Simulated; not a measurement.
Input (RPA@PBE/def2-TZVPP):

Input:
```yaml
crystal:
  periodic: [false, false, false]
  atoms:
    - {symbol: Be, position_ang: [-0.00000000, -0.00000000, -0.95051621]}
    - {symbol: F, position_ang: [0.00000000, 0.00000000, 0.42245165]}
basis:
  gaussian:
    orbitals: def2-TZVPP
hamiltonian:
  xc: pbe
magnetization: {spin_polarized: true, initial_magnetization: 1}
correlation: {method: rpa, electrons: outside_noble_gas}
```

End of the output:

```
integrals: 0.01 GiB planned
362 factors; integrals over basis functions are off by at most 8.7e-4 eV
mean field: 0.09 GiB planned
mean field evaluation 1: about -3113.7890 eV, gradient 3.0e1 eV
mean field evaluation 2: about -3113.7877 eV, gradient 3.0e1 eV
mean field evaluation 4: about -3116.3508 eV, gradient 2.3e0 eV
mean field evaluation 8: about -3116.3807 eV, gradient 1.7e-2 eV
mean field evaluation 16: about -3107.1273 eV, gradient 1.0e1 eV
mean field -3116.38071446 eV, -114.5248788978 hartree, gradient 9.6e-6 eV, S^2 0.751307; 0 other end points of the search recorded, 0 dependent functions left out
2 core orbitals not correlated
reference -3105.97329373 eV, -114.1424132403 hartree; 5, 4 occupied and 43, 44 virtual orbitals, 362 factors
Total energy: -3117.52505064 eV, -114.5669324766 hartree
```
